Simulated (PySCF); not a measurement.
Computed properties of C2H6GeO, SMILES [GeH2]([OH])[CH]=C

C₂H₆GeO, SMILES [OH][GeH2][CH]=C. Coordinates come from a PBE0-D3(BJ)/def2-SVP optimisation. The values are those of a single conformer. All values are computed for the isolated molecule unless a solvent is named; none is compared with measurement here.

**Structure.** All 24 harmonic modes at PBE0-D3(BJ)/def2-SVP (PySCF) are real, so it is a minimum. With heavy atoms numbered as in [GeH2:1]([OH:2])[CH:3]=[CH2:4], the shortest bond between them is C3–C4 at 1.336 Å and the longest Ge1–C3 at 1.938 Å.

**Vibrations.** The strongest infrared lines (harmonic, unscaled, degenerate partners summed) lie at 2129 cm⁻¹ (157 km/mol, H 99 %), 818 cm⁻¹ (119 km/mol, H 93 %), 912 cm⁻¹ (97 km/mol, H 91 %, O 8 %). The softest mode is at 64 cm⁻¹ and the zero-point energy is 45.0 kcal/mol.

**Electronic structure.** ωB97X/def2-TZVP (PySCF) places the frontier levels at -10.51 and 1.47 eV, a gap of 11.98 eV, and gives a dipole moment of 1.92 D and a mean polarisability of 56.6 bohr³. PBE/def2-TZVP (PySCF) at the same geometry gives -6.60 and -1.66 eV, so its gap is 7.04 eV narrower. An orbital gap is neither the optical nor the fundamental gap.

**Excitations.** TDA-CAM-B3LYP/def2-SVPD (PySCF) has S1 at 6.25 eV (198 nm, f = 0.001, dark); the most intense of the 10 singlets computed lies at 7.31 eV (f = 0.36). T1 (TDA) is at 4.25 eV, 2.00 eV under S1. TDA-PBE/def2-SVPD (PySCF) puts S1 at 5.10 eV. No vertical singlet excitation falls in the visible range (under 3.1 eV).

**NMR.** GIAO shifts at HF/pcSseg-1 (PySCF) (non-relativistic, atoms alike by connectivity averaged): ¹³C from 141.9 to 148.1 ppm against TMS; ¹H from 0.5 to 6.6 ppm against TMS.
